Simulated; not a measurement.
Reactions of CH4F2SSi, SMILES `F[SiH2]C(F)S`.

Gas-phase electronic energies from the program, PBE0-D4/def2-TZVP geometries. CCSD(T)/CBS is the MP2 limit (def2-TZVPP, def2-QZVPP) plus CCSD(T) − MP2 in def2-TZVPP, frozen cores. This one scheme is used for every species. Functionals use def2-TZVPP. Elements past krypton have def2 core potentials. For Se, Sn outer-core shells are correlated without core-valence functions, which leaves a few kJ/mol of doubt a bond. Scalar relativity is left out up to krypton. One conformer a species, not always the lowest.

```csv
reaction,ωB97X-V (eV),CCSD(T)/CBS(def2) (eV)
`F[SiH2]C(F)S` + `C=CC` → `C=CCC(F)S` + `F[SiH3]`,0.16,0.15
`F[SiH2]C(F)S` + `OC(O)F` → `OC(F)O[SiH2]F` + `FCS`,-1.29,-1.29
`F[SiH2]C(F)S` + CH₃OH → `CO[SiH2]F` + `FCS`,-1.32,-1.33
`F[SiH2]C(F)S` + `C[SiH3]` → `C[SiH2]C(F)S` + `F[SiH3]`,0.00,-0.01
`F[SiH2]C(F)S` + `[CH3][SnH2][F]` → `F[SiH2][CH2][SnH2][F]` + `FCS`,-0.28,-0.31
`F[SiH2]C(F)S` + `CO[SiH](F)S` → `CO[SiH](F)S[SiH2]F` + `FCS`,-0.88,-0.90
`F[SiH2]C(F)S` + `B[SeH]` → `B[Se][SiH2]F` + `FCS`,-0.72,-0.76
`F[SiH2]C(F)S` + H₂ → `FC[SiH2]F` + H₂S,-0.59,-0.58
```

Largest T1 diagnostic: 0.013, for `B[SeH]`.

Wall times of runs on species here: PBE0-D4/def2-TZVP vibrational analysis (14 runs), 0.15 s to 3.7 min each. They ran on 2 to 4 threads of various Arm Neoverse and Intel Xeon processors (where recorded). Some shared hosts; development build.
